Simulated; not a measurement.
H3BSi, SMILES `B[SiH]` (charge 0, multiplicity 3).

Cartesian coordinates (Å):
SMILES: B[SiH]
```xyz
5

B     -0.7484    -0.0607    -0.0008
Si     1.1150    -0.5877     0.0018
H     -1.6228    -0.8706    -0.0002
H     -0.9807     1.1141    -0.0030
H      2.2369     0.4049     0.0023
```
Charge 0, spin multiplicity 3.

Frozen-core energies in cc-pVDZ from the program at a geometry from PBE0-D3(BJ)/def2-TZVP; the HF reference has <S^2> = 2.01 and the T1 diagnostic is 0.025.

```
level    energy (Ha)
-------  -----------
HF        -315.27034
MP2       -315.42160
CCSD      -315.45875
CCSD(T)   -315.46401
```

Question: Estimate the energies of CCSDT and CCSDT(Q), and give each level's difference from CCSDT(Q).

Answer: 
```json
[
 {"level": "MP2", "energy (Ha)": "-315.42160", "difference from CCSDT(Q) (mHa)": "43.94"},
 {"level": "CCSD", "energy (Ha)": "-315.45875", "difference from CCSDT(Q) (mHa)": "6.80"},
 {"level": "CCSD(T)", "energy (Ha)": "-315.46401", "difference from CCSDT(Q) (mHa)": "1.53"},
 {"level": "CCSDT", "energy (Ha)": "-315.46530", "difference from CCSDT(Q) (Ha)": "0.00024"},
 {"level": "CCSDT(Q)", "energy (Ha)": "-315.46554", "difference from CCSDT(Q) (mHa)": "0.00"}
]
```
